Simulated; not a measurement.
Results of a calculation; reference values are marked as such.
All-electron atom: the einsteinium ion Es39+ in [Kr] 4d10 4f14 (the NIST ground configuration). Code: a radial shooting solver on a logarithmic mesh with Libxc functionals. Model: scalar-relativistic Kohn-Sham, SOGGA, spin-unpolarised, spherical densities, finite nucleus; Fermi nuclear charge, rms radius 5.85 fm (estimated from 0.836 A^(1/3) + 0.57 fm).

X-ray form factor f0, the Fourier transform of the density (f0(0) = 60):

sin(theta)/lambda (1/angstrom)  f0 (electrons)
0.05                                    59.932
0.1                                     59.728
0.15                                    59.390
0.2                                     58.922
0.25                                    58.328
0.3                                     57.614
0.4                                     55.852
0.5                                     53.701
0.6                                     51.234
0.8                                     45.683
1                                       39.839
1.25                                    32.939
1.5                                     27.112
2                                       19.344

Cost: the calculation behind this took 0.15 s of wall time on one thread (processor not recorded).
